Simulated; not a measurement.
## Ligand exchange: C4H4BrN + InH2F → C4H4FN + InH2Br

Species: C4H4BrN `Brc1ccc[nH]1`, singlet; InH2F `[F][InH2]`, singlet; C4H4FN `Fc1ccc[nH]1`, singlet; InH2Br `[Br][InH2]`, singlet. The partners trade Br for F: C–Br and In–F bonds give way to C–F and In–Br.

Shapes, held fixed at every level: PBE0-D4/def2-TZVP. Programs: an electronic-structure code. The zero-point and thermal change to 298 K, harmonic and unscaled (PBE0-D4/def2-TZVP), is +1.9 kJ/mol.

| level | kind | ΔH(298 K) (kJ/mol) | less CCSD(T)/def2-TZVPP |
| --- | --- | --- | --- |
| HF/def2-SVP | Hartree–Fock | -90.2 | -52.2 |
| SPW92/def2-TZVPP | LDA | -49.4 | -11.4 |
| PBE0-D4/def2-TZVPP | global hybrid | -48.5 | -10.5 |
| r2SCAN0-D4/def2-TZVPP | global hybrid | -52.9 | -14.9 |
| MP2/def2-SVP | perturbation theory | -47.5 | -9.5 |
| MP2/def2-TZVPP | perturbation theory | -24.6 | +13.4 |
| CCSD/def2-SVP | coupled cluster or CI | -63.3 | -25.3 |
| CCSD(T)/def2-TZVPP | coupled cluster or CI | -38.0 | 0.0 |

The highest level, CCSD(T)/def2-TZVPP, gives ΔH(298 K) = -38.0 kJ/mol; the levels span -90.2 to -24.6. The column of differences is taken from that level and isn't an error. No measured value is set beside it here. For atoms past krypton def2 sets carry core potentials with scalar relativity. Relativity is left out for Br unless named. Correlated rows may include outer-core shells of Br, In, which these sets cover unevenly.

Timing: 24 timed runs behind this (inputs of 4 to 10 atoms) took 0.45 s to 1.8 min of wall time each (median 2.6 s), on 2 to 4 threads of AMD EPYC 7B13 or Intel Xeon Platinum 8259CL (where recorded). Of these: PBE0-D4/def2-TZVPP single point (4 runs), 0.9 to 2.1 s each; CCSD(T)/def2-TZVPP single point (4 runs), 5 s to 1.7 min each. This isn't a like-for-like benchmark. Some hosts were shared, so the times are rough. The program was a development build.
